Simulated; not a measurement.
Species: the protactinium ion Pa2+. Configuration: [Rn] 5f2 6d1.

Method: scalar-relativistic Kohn-Sham, PW91, spin-unpolarised, spherical densities, finite nucleus; Fermi nuclear charge, rms radius 5.6995 fm; computed with a radial shooting solver on a logarithmic mesh with Libxc functionals.

Energy parts (hartree):
| part | energy |
|---|---|
| total | -27192.1314 |
| kinetic | 31796.8128 |
| electron-nucleus | -68628.0035 |
| Hartree | 10103.4373 |
| exchange-correlation | -464.3779 |

Orbitals (lengths in bohr, moments of r in powers of bohr; <r^-3> diverges for s and p1/2):
1s: occ. 2; eigenvalue (hartree) -4149.349; <r> 0.01388
2s: occ. 2; eigenvalue (hartree) -773.0667; <r> 0.05827
2p: occ. 6; eigenvalue (hartree) -645.1912; <r> 0.05412; <r^-3> 45350
3s: occ. 2; eigenvalue (hartree) -194.7938; <r> 0.1503
3p: occ. 6; eigenvalue (hartree) -159.1722; <r> 0.1543; <r^-3> 10950
3d: occ. 10; eigenvalue (hartree) -127.6257; <r> 0.1402; <r^-3> 1229
4s: occ. 2; eigenvalue (hartree) -49.60947; <r> 0.3260
4p: occ. 6; eigenvalue (hartree) -37.96062; <r> 0.3506; <r^-3> 2861
4d: occ. 10; eigenvalue (hartree) -26.02098; <r> 0.3642; <r^-3> 291.9
4f: occ. 14; eigenvalue (hartree) -13.29992; <r> 0.3622; <r^-3> 64.75
5s: occ. 2; eigenvalue (hartree) -11.28829; <r> 0.6822
5p: occ. 6; eigenvalue (hartree) -7.71211; <r> 0.7679; <r^-3> 665.0
5d: occ. 10; eigenvalue (hartree) -3.89626; <r> 0.9066; <r^-3> 54.68
5f: occ. 2; eigenvalue (hartree) -0.55647; <r> 1.539; <r^-3> 4.802
6s: occ. 2; eigenvalue (hartree) -2.15112; <r> 1.509
6p: occ. 6; eigenvalue (hartree) -1.29590; <r> 1.848; <r^-3> 107.2
6d: occ. 1; eigenvalue (hartree) -0.51620; <r> 2.807; <r^-3> 4.775

The highest occupied level is 6d at -14.047 eV. The density falls to 0.001 e/bohr^3 at r = 4.09 bohr. For comparison, the ionisation energy in NIST's Atomic Spectra Database is 18.6 eV (semi-empirical). In exact Kohn-Sham theory the highest level is minus the ionisation energy, but local and semilocal functionals leave it too shallow, through self-interaction and a potential that decays too fast; potentials with the right tail come closer.

Beside tabulated values, note that spin-unpolarised runs miss the spin-polarisation part of the exchange energy of open shells, and scalar-relativistic runs lack spin-orbit coupling.

The calculation behind this took 0.17 s of wall time on one thread (processor not recorded).
